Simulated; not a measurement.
Reactions of AlH$_{6}$NSi (`N[SiH2][AlH2]`).

Isolated molecules relaxed with PBE0-D4/def2-TZVP; ΔE leaves out vibrations. CCSD(T)/CBS adds triple-zeta CCSD(T) − MP2 to the extrapolated MP2 energy (def2 sets, frozen cores). This one scheme is used for every species. DFT in def2-TZVPP. Each species was taken in one conformer, which may not be the lowest.

```csv
reaction,r2SCAN-D4 (eV),MP2/CBS(def2) (eV),CCSD(T)/CBS(def2) (eV)
`N[SiH2][AlH2]` + silanol → `[AlH2][O][SiH3]` + `N[SiH3]`,-1.76,-1.89,-1.78
`N[SiH2][AlH2]` + `BO` → `BO[SiH2]N` + `[AlH3]`,-1.10,-1.24,-1.15
`N[SiH2][AlH2]` + `[OH][AlH2]` → `[AlH2][O][SiH2][AlH2]` + NH₃,-0.63,-0.62,-0.64
`N[SiH2][AlH2]` + CH₃NH₂ → `NC[SiH2][AlH2]` + NH₃,0.51,0.53,0.51
`N[SiH2][AlH2]` + CH₃OH → `CO[SiH2]N` + `[AlH3]`,-1.18,-1.31,-1.21
`N[SiH2][AlH2]` + `N[SiH](N)Cl` → `N[SiH2]N[SiH](N)Cl` + `[AlH3]`,-0.81,-0.95,-0.85
`N[SiH2][AlH2]` + NH₃ → `N[SiH2]N` + `[AlH3]`,-0.66,-0.79,-0.70
`N[SiH2][AlH2]` + `N[Si](O)(Cl)Cl` → `N[SiH2]O[Si](N)(Cl)Cl` + `[AlH3]`,-1.39,-1.54,-1.44
`N[SiH2][AlH2]` + `SBS` → `[AlH2][S]BS` + `N[SiH3]`,-1.14,-1.30,-1.17
`N[SiH2][AlH2]` + CH₃OH → `CO[SiH2][AlH2]` + NH₃,-0.47,-0.48,-0.47
```

Largest T1 diagnostic: 0.014, for `SBS`.

Wall times of runs on species here: PBE0-D4/def2-TZVP vibrational analysis (17 runs), 6 s to 3.5 min each. They ran on 2 to 4 threads of various AMD EPYC, Arm Neoverse and Intel Xeon processors (where recorded). Some shared hosts; development build.
